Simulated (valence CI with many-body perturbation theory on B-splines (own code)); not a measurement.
# Level structure of Lv LXXVI

Calculated by valence CI with perturbative core correlation (CI+MBPT): five valence electrons over a frozen Dirac-Fock core [Kr], a basis of 7 s, 7 p, 8 d, 6 f, 4 g, 1 h functions for each j, with the one-electron correlation potential Σ1, the two-electron term Σ2, the three-electron term Σ3, Breit, model QED; selected CI, second order for the rest, scaled by the run's own slope (own B-spline code, finite nucleus).

No measured spectrum was set against this ion. As an estimate, large intervals hold to a few tenths of a per cent, small ones and those within an open d or f shell to about a per cent. The list stops below the first excitations out of the core. Only levels of the ground parity were solved; by the run's estimate the other parity begins above the list, which can be wrong where configurations are misplaced. The start configuration was taken from a lighter ion of the sequence.

Levels 1 to 10 of 10, with energies above the lowest level, (4d3/2^4 4d5/2) J=5/2. "Leading %" is the weight of the configuration and term that name the level; weights of strongly mixed levels are sums over their largest components and can fall short, so below about 35 % the name and the second component can differ from the true leading terms, or belong to a minority configuration. In the jj column 3d3/2^4 stands for four electrons in 3d with j = 3/2.

```json
{"No.": "1", "Configuration": "4d5", "Term": "2D", "J": "5/2", "E (eV)": "0.00", "Leading %": "29", "Second component": "21 % 4d5 2F", "g": "1.205", "Leading jj": "4d3/2^4 4d5/2 (100 %)"}
{"No.": "2", "Configuration": "4d5", "Term": "6S", "J": "5/2", "E (eV)": "176.99", "Leading %": "27", "Second component": "26 % 4d5 4P", "g": "1.303", "Leading jj": "4d3/2^3 4d5/2^2 (99 %)"}
{"No.": "3", "Configuration": "4d5", "Term": "4G", "J": "7/2", "E (eV)": "184.93", "Leading %": "28", "Second component": "26 % 4d5 2F", "g": "1.167", "Leading jj": "4d3/2^3 4d5/2^2 (100 %)"}
{"No.": "4", "Configuration": "4d5", "Term": "2H", "J": "11/2", "E (eV)": "186.31", "Leading %": "48", "Second component": "26 % 4d5 4G", "g": "1.081", "Leading jj": "4d3/2^3 4d5/2^2 (100 %)"}
{"No.": "5", "Configuration": "4d5", "Term": "4D", "J": "3/2", "E (eV)": "186.51", "Leading %": "36", "Second component": "24 % 4d5 4P", "g": "1.090", "Leading jj": "4d3/2^3 4d5/2^2 (100 %)"}
{"No.": "6", "Configuration": "4d5", "Term": "2G", "J": "9/2", "E (eV)": "190.44", "Leading %": "39", "Second component": "22 % 4d5 4F", "g": "1.120", "Leading jj": "4d3/2^3 4d5/2^2 (100 %)"}
{"No.": "7", "Configuration": "4d5", "Term": "2D", "J": "5/2", "E (eV)": "193.56", "Leading %": "44", "Second component": "22 % 4d5 2F", "g": "1.112", "Leading jj": "4d3/2^3 4d5/2^2 (99 %)"}
{"No.": "8", "Configuration": "4d5", "Term": "2G", "J": "7/2", "E (eV)": "196.28", "Leading %": "39", "Second component": "39 % 4d5 2F", "g": "1.046", "Leading jj": "4d3/2^3 4d5/2^2 (100 %)"}
{"No.": "9", "Configuration": "4d5", "Term": "2S", "J": "1/2", "E (eV)": "197.73", "Leading %": "38", "Second component": "28 % 4d5 4P", "g": "1.655", "Leading jj": "4d3/2^3 4d5/2^2 (99 %)"}
{"No.": "10", "Configuration": "4d5", "Term": "2D", "J": "3/2", "E (eV)": "210.96", "Leading %": "69", "Second component": "14 % 4d5 4F", "g": "0.813", "Leading jj": "4d3/2^3 4d5/2^2 (99 %)"}
```

The ionisation energy to 4d4 3P_0 of the next ion comes out as 5890.4 eV. All 10 levels together are meant to be complete up to 269.31 eV.

The run behind this took 56 s on one thread of Arm Neoverse V2. The host was shared with other jobs, which can slow a run.
